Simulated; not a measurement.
Reactions of `[SiH3]C1=CC1`.

Computed with an electronic-structure code on PBE0-D4/def2-TZVP structures; ΔE is electronic, products minus reactants. CCSD(T)/CBS adds triple-zeta CCSD(T) − MP2 to the extrapolated MP2 energy (def2 sets, frozen cores). This one scheme is used for every species. Functionals use def2-TZVPP. B3LYP here is the variant with VWN-RPA as its local correlation; programs differ in this. One conformer a species, not always the lowest.

```csv
reaction,B2PLYP (eV),B3LYP-D4 (eV)
`[SiH3]C1=CC1` + `CF` → `FCC1=CC1` + SiH₄,0.40,0.39
`[SiH3]C1=CC1` + `CO[SiH](C)O` → `C[SiH](O)O[SiH3]` + `CC1=CC1`,-1.65,-1.62
`[SiH3]C1=CC1` + `C[SiH2][AlH][OH]` → `C[SiH2][AlH][O][SiH3]` + `C1=CC1`,-0.86,-0.86
`[SiH3]C1=CC1` + `N[SiH](O)Cl` → `N[SiH](Cl)O[SiH3]` + `C1=CC1`,-0.80,-0.81
`[SiH3]C1=CC1` + H₂O → `OC1=CC1` + SiH₄,0.84,0.82
`[SiH3]C1=CC1` + `NC[SiH2]F` → `F[SiH2]C[SiH3]` + `NC1=CC1`,-0.44,-0.47
`[SiH3]C1=CC1` + `BNC` → `BN(C)[SiH3]` + `C1=CC1`,-0.06,-0.06
`[SiH3]C1=CC1` + `CNCF` → `CN([SiH3])CF` + `C1=CC1`,-0.13,-0.14
`[SiH3]C1=CC1` + `N[SiH2]S` → `N[SiH2]S[SiH3]` + `C1=CC1`,-0.35,-0.36
`[SiH3]C1=CC1` + `OBC(F)S` → `OBC(F)[SiH3]` + `SC1=CC1`,0.30,0.27
```

(1) Give the CCSD(T)/CBS values in the same order. (Estimate.)

Largest T1 diagnostic: 0.013, for `OBC(F)S`.

Results:

(1) The calculation gave: 0.43, -1.65, -0.85, -0.80, 0.98, -0.39, -0.11, -0.16, -0.40, 0.34 eV.

Wall-clock times of runs on species here: PBE0-D4/def2-TZVP vibrational analysis (19 runs), 0.8 s to 3.8 min each. They ran on 2 to 4 threads of various AMD EPYC, Arm Neoverse and Intel Xeon processors (where recorded), plus one NVIDIA H100 GPU for one of the runs. Some shared hosts and GPUs; development build.
